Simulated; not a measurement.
All-electron calculation, non-relativistic Kohn-Sham, LDA (Slater exchange, Perdew-Wang correlation), spin-unpolarised, spherical densities, point nucleus. Program: a radial shooting solver on a logarithmic mesh with Libxc functionals. Response by self-consistent Sternheimer equations with the Hartree and adiabatic LDA kernel. For heavy and open-shell atoms this level of theory can miss by tens of per cent. Estimate the static dipole polarisabilities of In+ ([Kr] 4d10 5s2) and I+ ([Kr] 4d10 5s2 5p4) and the C6 coefficients of the three pairs.

Answer. alpha = 26.33 and 21.01 bohr^3; C6 = 181.4 (In+-In+), 179.5 (In+-I+), 183.1 (I+-I+) hartree bohr^6.

Of two timed runs behind this, the shorter took 1.3 s of wall time and the longer 1.8 s, on one thread (processor not recorded).
